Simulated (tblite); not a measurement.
C12H10O2S2Si (OLED host and emitter), SMILES O=S1(=O)c2ccccc2Sc2c([SiH3])cccc21 at step 1 of a GFN2-xTB optimisation (tblite, gas phase), coordinates in Å:

```
  1 O     0.847    1.776   -2.339
  2 S     0.918    1.693   -0.902
  3 O     1.399    2.783   -0.114
  4 C     1.964    0.303   -0.507
  5 C     3.276    0.541   -0.122
  6 C     4.099   -0.528    0.212
  7 C     3.590   -1.825    0.164
  8 C     2.273   -2.049   -0.211
  9 C     1.437   -0.977   -0.547
 10 S    -0.238   -1.335   -1.052
 11 C    -1.206   -0.003   -0.325
 12 C    -2.497   -0.253    0.196
 13 Si   -3.337   -1.967    0.242
 14 C    -3.228    0.824    0.718
 15 C    -2.729    2.119    0.737
 16 C    -1.458    2.360    0.229
 17 C    -0.723    1.299   -0.295
 18 H     3.673    1.552   -0.090
 19 H     5.127   -0.356    0.511
 20 H     4.230   -2.663    0.428
 21 H     1.894   -3.062   -0.247
 22 H    -2.498   -2.910    1.007
 23 H    -4.644   -1.834    0.925
 24 H    -3.558   -2.462   -1.134
 25 H    -4.230    0.671    1.132
 26 H    -3.319    2.934    1.149
 27 H    -1.060    3.371    0.236
```

Task: What are the forces on the atoms (eV/Å)?

Result: 
```
  1 O     0.09    0.34    0.17
  2 S    -0.23   -0.55   -0.31
  3 O     0.18    0.72   -0.14
  4 C    -0.01   -0.09    0.22
  5 C     0.23   -0.16    0.07
  6 C    -0.19   -0.09   -0.05
  7 C     0.00    0.13   -0.03
  8 C     0.04   -0.04   -0.04
  9 C     0.20   -0.26    0.08
 10 S    -0.12    0.48    0.47
 11 C    -0.44    0.14    0.20
 12 C    -0.11   -0.04    0.02
 13 Si    0.14   -0.14   -0.16
 14 C     0.02    0.00   -0.04
 15 C     0.22   -0.02   -0.10
 16 C    -0.21   -0.17    0.06
 17 C    -0.04    0.10    0.21
 18 H    -0.36   -0.20   -0.05
 19 H    -0.18   -0.02   -0.07
 20 H    -0.21    0.18   -0.08
 21 H    -0.06    0.13   -0.01
 22 H    -0.07    0.17   -0.13
 23 H     0.27    0.06   -0.13
 24 H     0.09    0.13    0.27
 25 H     0.47   -0.17   -0.23
 26 H     0.15   -0.21   -0.12
 27 H     0.15   -0.41   -0.08
```

Run time: the GFN2-xTB geometry optimisation behind this (27 atoms in its input) took 2.2 s (wall time) on one thread of Arm Neoverse N1, with a peak memory of 0.18 GiB. The machine was shared with other jobs.
